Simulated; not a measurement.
The input (input.yaml):

```yaml
crystal:
  periodic: [false, false, false]
  atoms:
    - { symbol: Si, position_ang: [-0.143312, -0.293657, 0.16213] }
    - { symbol: H, position_ang: [-0.0542, -0.145239, 1.619008] }
    - { symbol: O, position_ang: [1.333615, -0.209347, -0.59478] }
    - { symbol: H, position_ang: [1.570712, -1.017136, -1.068841] }
    - { symbol: O, position_ang: [-1.18515, 0.890298, -0.339243] }
    - { symbol: H, position_ang: [-1.030791, 1.282009, -1.209217] }
    - { symbol: O, position_ang: [-0.681059, -1.816397, -0.240216] }
    - { symbol: H, position_ang: [-1.567716, -2.071161, 0.040905] }
    - { symbol: "N", position_ang: [1.340867, 2.127585, 1.209888] }
    - { symbol: H, position_ang: [2.067189, 1.561629, 0.780942] }
    - { symbol: Si, position_ang: [0.681023, 3.50398, 0.390575] }
    - { symbol: H, position_ang: [0.256965, 3.256462, -1.030627] }
    - { symbol: H, position_ang: [-0.509275, 3.958778, 1.161556] }
    - { symbol: H, position_ang: [1.690184, 4.605689, 0.323607] }
    - { symbol: H, position_ang: [0.734646, 1.537508, 1.803411] }
basis:
  gaussian: { orbitals: def2-SVP }
hamiltonian:
  xc: b3lyp
  dispersion: d4
relax:
  f_tol: 0.03
  max_steps: 50
```

Command:

```bash
$ dft run input.yaml --threads 4 --pin off --max-ram 5120MiB --backend cpu --events-out ev --progress --plain --runs-dir out
```

Hardware: 4 threads of Arm Neoverse V1 (shared host).

Problem. Roughly how long does this run take, and how much memory?

Solution. 71 s, with a peak of 0.36 GiB, for 29 ionic steps.
